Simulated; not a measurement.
Two structures of CH8ClNSi, closed shell, reached by relaxing down either side of one saddle point (PBE0-D4/def2-TZVP). Energies are electronic, without zero-point energy. Basis: def2-TZVPP and def2-QZVPP; cores frozen in the correlated methods. Extrapolation: Hartree–Fock as exp(−7.88 √X), correlation as X^−2.97. First:

Si1  (-1.184, 0.922, 0.410)
H2  (-0.227, 0.890, 1.541)
H3  (-0.670, 1.403, -0.894)
H4  (-2.252, -0.105, 0.388)
Cl5  (-2.340, 2.615, 0.977)
H6  (-0.051, -1.597, 0.520)
N7  (0.065, -0.891, -0.199)
C8  (1.476, -0.572, -0.390)
H9  (-0.338, -1.268, -1.050)
H10  (1.874, -0.160, 0.538)
H11  (1.563, 0.197, -1.159)
H12  (2.083, -1.434, -0.682)
(Å)

Second:

```
12
angstrom
Si -1.2433 0.8670 -0.5827
H 0.2561 -1.5206 2.7139
H -0.8072 1.9637 -1.4747
H -2.5839 0.3323 -0.9040
Cl -1.3965 1.7349 1.2976
H -0.0777 -0.9005 2.4646
N -0.1253 -0.4047 -0.6887
C 1.3112 -0.2300 -0.6075
H -0.4361 -1.3253 -0.4194
H 1.5801 0.7557 -0.9944
H 1.8279 -0.9725 -1.2213
H 1.6947 -0.3000 0.4167
```

Q: Which bonds change from the first to the second?

A: SiH₃Cl ([SiH3][Cl]) + CH₅N ([CH3][NH2]) → CH₆ClNSi ([CH3][NH][SiH2][Cl]) + H₂; bonds formed: Si1–N7, H2–H6; bonds broken: Si1–H2, H6–N7.

Q: Give the saddle point's structure and its height above each. (Judge from chemistry; the value comes from the calculation.)

A: The calculation gives: 2.051 eV above the first and 2.226 eV above the second (CCSD(T) at an estimated basis limit (MP2 extrapolated from triple and quadruple zeta, plus CCSD(T) − MP2 in triple zeta)).
```xyz
12
angstrom
Si -1.2148 0.5528 0.1033
H -0.7084 -0.2110 1.7036
H -1.3716 1.0646 -1.2995
H -2.5284 -0.0660 0.3923
Cl -0.6936 2.3653 0.9685
H -0.2243 -0.8421 0.9438
N 0.0667 -0.7426 -0.2567
C 1.4462 -0.2734 -0.3802
H -0.1780 -1.4043 -0.9879
H 1.6925 0.3100 0.5105
H 1.5805 0.3651 -1.2564
H 2.1333 -1.1183 -0.4413
```

T1 diagnostic: at most 0.011.

Labels in which every atom is bracketed show which atoms are joined, not bond orders.

For scale, one of the runs: CCSD(T)/def2-TZVPP, 258 basis functions (an equivalent command: `dft run in.yaml --threads 4`). The run took 2.2 min on 4 CPU threads (shared host), with 5.7 GiB of host memory at its peak.
